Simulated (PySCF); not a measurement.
# Dipole response of Es⁶⁷⁺ (einsteinium, charge +67)

[Ar] 3d10 4s2 4p2, high-spin 3P determinant. All numbers are calculated (PySCF 2.14, the spin-free X2C one-electron Hamiltonian (Gaussian nucleus), in an even-tempered Gaussian basis (17 s from 11 bohr⁻², ratio 2.5; 14 p from 15 bohr⁻², ratio 2.5; 7 d from 26 bohr⁻², ratio 2.5; 4 f from 69 bohr⁻², ratio 2.7; 4 g from 100 bohr⁻², ratio 2.7)). Coupled (time-dependent) response in atomic units; α is the mean over directions.

```json
{"method": "UHF", "mean α (bohr³)": "0.006039", "α xx, yy, zz": "0.007047, 0.005535, 0.005535", "C₆ (like pair)": "0.0006505", "S(−4)": "1.446e-05"}
{"method": "PBE0", "mean α (bohr³)": "0.005973", "α xx, yy, zz": "0.006942, 0.005489, 0.005489", "C₆ (like pair)": "0.0006406", "S(−4)": "1.418e-05"}
```

S(−4) is the Cauchy moment in α(ω) = α(0) + S(−4) ω² + …

Spin-orbit coupling is absent.

α(iu) at UHF:

```tsv
u (hartree)	α(iu) (bohr³)
0	0.006039
2.00	0.005982
4.00	0.005817
8.00	0.005248
12.0	0.004534
16.0	0.003836
20.0	0.003234
30.0	0.002192
40.0	0.001609
60.0	0.001048
100	0.0006426
```

For an ion, C₆ is the dispersion term alone; charge-induced terms of lower order in 1/R come first.

The components differ because the open shell of this determinant is not spherical; for a pure term their mean is the scalar polarisability.

Spin-orbit coupling is strong in this species (close to jj coupling), so the high-spin LS determinant is a model state, not a physical level.
